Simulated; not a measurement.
The actinium ion Ac36+, configuration [Kr] 4d10 4f7. All-electron calculation, Dirac Kohn-Sham, LB94 model potential, spin-unpolarised, spherical densities, finite nucleus; open shells fill j = l - 1/2 first; Fermi nuclear charge, rms radius 5.6697 fm. Program: a radial shooting solver on a logarithmic mesh with Libxc functionals.

Unscreened Slater integrals over Kohn-Sham orbitals (eV). Large and small components are both included. Empty in this configuration: 5s1/2.

\begin{tabular}{lr}
integral & value \\ \hline
F0(4f7/2,4f7/2) & 73.261 \\
F2(4f7/2,4f7/2) & 38.736 \\
F4(4f7/2,4f7/2) & 25.255 \\
F6(4f7/2,4f7/2) & 18.469 \\
F0(4f7/2,4f5/2) & 73.687 \\
F2(4f7/2,4f5/2) & 38.896 \\
F4(4f7/2,4f5/2) & 25.344 \\
G2(4f7/2,4f5/2) & 38.528 \\
G4(4f7/2,4f5/2) & 25.115 \\
G6(4f7/2,4f5/2) & 18.365 \\
F0(4f7/2,4d5/2) & 70.177 \\
F2(4f7/2,4d5/2) & 34.966 \\
F4(4f7/2,4d5/2) & 22.689 \\
G1(4f7/2,4d5/2) & 36.514 \\
G3(4f7/2,4d5/2) & 24.934 \\
G5(4f7/2,4d5/2) & 18.238 \\
F0(4f7/2,4d3/2) & 71.148 \\
F2(4f7/2,4d3/2) & 35.612 \\
G3(4f7/2,4d3/2) & 25.605 \\
G5(4f7/2,4d3/2) & 18.674 \\
F0(4f7/2,5s1/2) & 48.739 \\
G3(4f7/2,5s1/2) & 5.4490 \\
F0(4f5/2,4f5/2) & 74.123 \\
F2(4f5/2,4f5/2) & 39.069 \\
F4(4f5/2,4f5/2) & 25.444 \\
F0(4f5/2,4d5/2) & 70.540 \\
F2(4f5/2,4d5/2) & 34.967 \\
F4(4f5/2,4d5/2) & 22.632 \\
G1(4f5/2,4d5/2) & 36.155 \\
G3(4f5/2,4d5/2) & 24.700 \\
G5(4f5/2,4d5/2) & 18.070 \\
F0(4f5/2,4d3/2) & 71.530 \\
F2(4f5/2,4d3/2) & 35.635 \\
G1(4f5/2,4d3/2) & 37.784 \\
G3(4f5/2,4d3/2) & 25.639 \\
F0(4f5/2,5s1/2) & 48.861 \\
G3(4f5/2,5s1/2) & 5.3630 \\
F0(4d5/2,4d5/2) & 68.546 \\
F2(4d5/2,4d5/2) & 34.960 \\
F4(4d5/2,4d5/2) & 23.712 \\
F0(4d5/2,4d3/2) & 69.404 \\
F2(4d5/2,4d3/2) & 35.291 \\
G2(4d5/2,4d3/2) & 35.045 \\
G4(4d5/2,4d3/2) & 23.777 \\
F0(4d5/2,5s1/2) & 48.191 \\
G2(4d5/2,5s1/2) & 5.8855 \\
F0(4d3/2,4d3/2) & 70.311 \\
F2(4d3/2,4d3/2) & 35.703 \\
F0(4d3/2,5s1/2) & 48.465 \\
G2(4d3/2,5s1/2) & 5.6319 \\
F0(5s1/2,5s1/2) & 40.720 \\
\end{tabular}

The run behind this took 0.13 s (wall time) on one thread (processor not recorded).
